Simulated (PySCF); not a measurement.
Compound: Ag(en)(CN)2, C₄H₈AgN₄ (doublet state).
Geometry (PBE0-D3(BJ)/def2-SVP, Å), atoms numbered from 1 in this order:
```
atom  x, y, z in Å
Ag1   -1.016   -1.033    0.053
N2     1.273   -0.729    0.018
C3     1.587    0.638   -0.383
C4     0.627    1.615    0.279
N5    -0.753    1.262   -0.035
H6     1.608   -0.947    0.956
H7     1.667   -1.435   -0.602
H8     2.627    0.927   -0.151
H9     1.478    0.704   -1.478
H10    0.750    1.563    1.373
H11    0.886    2.647   -0.019
H12   -1.026    1.549   -0.975
H13   -1.432    1.675    0.603
C14   -3.067   -0.765    0.118
N15   -4.173   -0.402    0.158
C16   -0.713   -3.082    0.074
N17   -0.349   -4.188    0.069
```

The calculation used PBE0-D3(BJ)/def2-SVP geometry optimisation, gas phase, def2 core potentials past Kr in PySCF.

Q: Which atoms are bound to Ag1, and at what distances?

A: 4 atoms: C14 2.070 Å, C16 2.071 Å, N2 2.309 Å, N5 2.312 Å. The nearest atom not counted as bound is H6, at 2.78 Å (others tie with it).

Q: List the angles at Ag1.

A: 
```csv
angle,degrees,distance of the outer atoms (Å)
N5–Ag1–C16,165.0,4.35
N2–Ag1–C14,165.0,4.34
C14–Ag1–C16,105.8,3.30
N2–Ag1–C16,89.2,3.08
N5–Ag1–C14,89.1,3.08
N2–Ag1–N5,75.9,2.84
```

Q: Describe the arrangement about Ag1 in numbers.

A: Angles from 75.9° to 165.0°; τ4 = (360° − α − β)/141° = 0.21 with α and β the two widest (0 for a square, 1 for a tetrahedron). Differences among atoms that C2 makes equivalent are scatter left by the optimiser.

Q: What are the other bond lengths?

A: N2–C3, C4–N5 1.459 Å; C3–C4 1.522 Å; C14–N15, C16–N17 1.165 Å. (A selection.)

Q: Give some angles away from the centre.

A: Ag1–N2–C3 109.9°, N2–C3–C4 110.3°, Ag1–C14–N15 169.3°.

Q: What are the rotational constants (commonest isotopes, rigid rotor)?

A: A = 1383, B = 1029, C = 602.9 MHz: an asymmetric top.

Point group: C2 (every atom within 0.08 Å of its image). Charge 0, doublet. ⟨S²⟩ = 0.756 (exact for a doublet: 0.75). PBE0-D3(BJ)/def2-SVP frequencies: not computed here.

Time and hardware: the PBE0-D3(BJ)/def2-SVP geometry optimisation behind this (17 atoms in its input) needed 12 min of wall time on one thread of Arm Neoverse V1, with a peak memory of 1.1 GiB. The host was shared with other jobs, which can slow a run.
